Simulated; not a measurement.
Reaction (redistribution): `N[Si](F)(F)Cl` + `C=C[SiH2]Br` → `F[Si](F)(Cl)Br` + `C=C[SiH2]N`

Calculated with an electronic-structure code (gas phase, PBE0-D4/def2-TZVP geometries, no zero-point term in ΔE). CCSD(T)/CBS adds triple-zeta CCSD(T) − MP2 to the extrapolated MP2 energy (def2 sets, frozen cores). This one scheme is used for every species. Functionals use def2-TZVPP. For Br outer-core shells are correlated without core-valence functions, which leaves a few kJ/mol of doubt a bond. Scalar relativity is left out up to krypton. Each species was taken in one conformer, which may not be the lowest.

```tsv
level	ΔE (kJ/mol)	difference from CCSD(T)/CBS
BLYP-D4	34.4	-4.5
PBE-QIDH	40.7	1.8
PBE	36.2	-2.7
BHLYP	43.2	4.3
CAM-B3LYP	39.8	0.9
HF/def2-SVP	51.4	12.5
CCSD/def2-SVP	41.4	2.5
CCSD(T)/def2-SVP	39.7	0.8
MP2/def2-TZVPP	38.7	-0.2
CCSD/def2-TZVPP	40.7	1.8
CCSD(T)/CBS	38.9	0
```

Largest T1 diagnostic among the species: 0.011.

In def2-TZVPP, CCSD(T) changes the Hartree–Fock value by −9.1 kJ/mol (the triples alone add −1.5 kJ/mol) and MP2 changes it by −9.7 kJ/mol. Leaving LDA and LC-ωPBE aside and taking each functional with its dispersion term where it has one, the values, not all of them listed here, spread over 7.7 kJ/mol, from revPBE-D4 to BHLYP-D4.

CCSD(T)/CBS has its own doubt, a few kJ/mol and more with outer-core shells, so smaller differences from it don't rank the levels.

Wall times of runs on species here (5 to 11 atoms): PBE-D4/def2-TZVPP single point (4 runs), 1.8 to 6 s each; PBE0-D4/def2-TZVP vibrational analysis (3 runs), 50 s to 5.3 min each. They ran on 2 to 4 threads of Arm Neoverse V1 or Intel Xeon at 2.6 GHz (where recorded). Some hosts were shared, so the times are rough. The program was a development build.
